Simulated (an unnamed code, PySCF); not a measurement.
Molecule: C$_{3}$H$_{2}$O (charge 0, singlet). 
Geometry from a B3LYP-D3(BJ)/def2-TZVP (unnamed code) optimisation:
SMILES: C=C=C=O
```xyz
6

C     -1.8242    -0.0073    -0.0665
C     -0.5456     0.3188    -0.0300
C      0.6946    -0.0373     0.0266
O      1.8528    -0.1694     0.0731
H     -2.6022     0.7497    -0.1187
H     -2.1688    -1.0398    -0.0467
```

Property: atomisation energy (electronic, to ground-state atoms), in eV. Correlated levels leave the core frozen unless marked. UHF or UKS for open shells. No spin-orbit coupling. No relativistic terms. The coupled-cluster limit lacks core correlation, which all-electron functionals hold. Basis-set limits of correlation are two-point, X^-3; Hartree-Fock from the larger set. The bracket is a focal-point correction in the basis named.

The Hartree-Fock reference is unstable (checked in the largest basis), which strains HF and MP2. 

```json
[
 {"level": "PBE-D3(BJ)/def2-TZVPD", "program": "unnamed code + dftd3", "atomisation energy (eV)": "30.49"},
 {"level": "BLYP-D4/def2-TZVPD", "program": "unnamed code + dftd4", "atomisation energy (eV)": "29.48"},
 {"level": "B3LYP/def2-TZVPD", "program": "unnamed code", "atomisation energy (eV)": "[?]"},
 {"level": "PBE0/def2-SVP", "program": "unnamed code", "atomisation energy (eV)": "29.53"},
 {"level": "PBE0-D3(BJ)/def2-TZVPD", "program": "unnamed code + dftd3", "atomisation energy (eV)": "29.24"},
 {"level": "PW6B95-D4/def2-TZVPD", "program": "PySCF + dftd4", "atomisation energy (eV)": "[?]"},
 {"level": "PBE-QIDH/def2-TZVPD", "program": "unnamed code", "atomisation energy (eV)": "[?]"},
 {"level": "RI-MP2/CBS(aug-cc-pVTZ,aug-cc-pVQZ)+[CCSD(T)-MP2]/aug-cc-pVTZ", "program": "unnamed code", "atomisation energy (eV)": "28.67"}
]
```

Problem. What belongs in the gaps?

Solution. 
- B3LYP/def2-TZVPD, atomisation energy (eV): 28.84
- PW6B95-D4/def2-TZVPD, atomisation energy (eV): 29.11
- PBE-QIDH/def2-TZVPD, atomisation energy (eV): 28.64
